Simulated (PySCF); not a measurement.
1-fluoro-1-methoxyethene (C3H5FO), SMILES C=C(F)OC.

The structure is a stationary point at r2SCAN-D4/def2-SVP. The geometry has at least one imaginary mode, so it is a saddle point at that level. Other conformers were not sampled.

Method: ωB97X/def2-TZVP (PySCF).

Symmetry labels are those of the subgroup Cs that the program uses (full group Cs).

**Question.** List the valence orbital energies around the gap with their symmetry. (The exact figures need the calculation; the answer reports its results.)

**Answer.** 
```csv
orbital,symmetry,energy (eV)
HOMO−7,A',-16.88
HOMO−6,A",-15.32
HOMO−5,A',-15.02
HOMO−4,A',-14.40
HOMO−3,A',-13.80
HOMO−2,A',-12.83
HOMO−1,A",-12.61
HOMO,A",-8.93
LUMO,A",3.21
LUMO+1,A',3.49
LUMO+2,A',4.27
LUMO+3,A',4.98
```
